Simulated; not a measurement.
The numbers below are computed, except where a source is named.
All-electron atom: Fl in [Rn] 5f14 6d10 7s1 7p2 7d1 (a chosen configuration; the ground configuration is not known). Code: a radial shooting solver on a logarithmic mesh with Libxc functionals. Model: Dirac Kohn-Sham, exchange-only PBE, spin-unpolarised, spherical densities, point nucleus; open shells are shared between the two j in proportion to 2j + 1.

Radial electron density D(r) = 4 pi r^2 rho(r):

```
   r/bohr * D(r) (the largest magnitude, 234, reaches the edge; | marks zero)
0.0007524 |               *
0.0009044 |                  *
 0.001078 |                     *
 0.001296 |                         *
 0.001546 |                             *
 0.001858 |                                 *
 0.002216 |                                     *
 0.002642 |                                         *
 0.003176 |                                             *
 0.003787 |                                               *
 0.004552 |                                                 *
 0.005428 |                                                 *
 0.006524 |                                                *
  0.00778 |                                              *
 0.009352 |                                           *
  0.01115 |                                         *
   0.0133 |                                        *
  0.01598 |                                          *
  0.01906 |                                             *
  0.02291 |                                                  *
  0.02732 |                                                     *
  0.03284 |                                                     *
  0.03916 |                                                 *
  0.04707 |                                             *
  0.05612 |                                             *
  0.06692 |                                                 *
  0.08044 |                                                      *
  0.09592 |                                                     *
   0.1153 |                                              *
   0.1375 |                                       *
   0.1653 |                                       *
   0.1971 |                                           *
   0.2369 |                                       *
   0.2825 |                             *
   0.3368 |                    *
   0.4049 |                 *
   0.4828 |                  *
   0.5803 |               *
    0.692 |           *
   0.8318 |       *
   0.9918 |     *
    1.192 |    *
    1.422 |  *
    1.695 | *
    2.038 |*
     2.43 |*
    2.921 *
    3.483 *
    4.186 *
    4.992 *
        6 *
    7.155 *
    8.532 *
    10.26 *
    12.23 *
     14.7 *
    17.53 *
    21.07 *
    25.12 *
     30.2 *
```

D(r) has 5 maxima, at r = 0.00513, 0.0296, 0.0864, 0.205, 0.471 bohr, and minima at 0.0130, 0.0522, 0.149, 0.402 bohr, inside which lie 2.29, 10.49, 30.25, 63.75 electrons.

Timing: the run behind this took 0.41 s on one thread (processor not recorded).
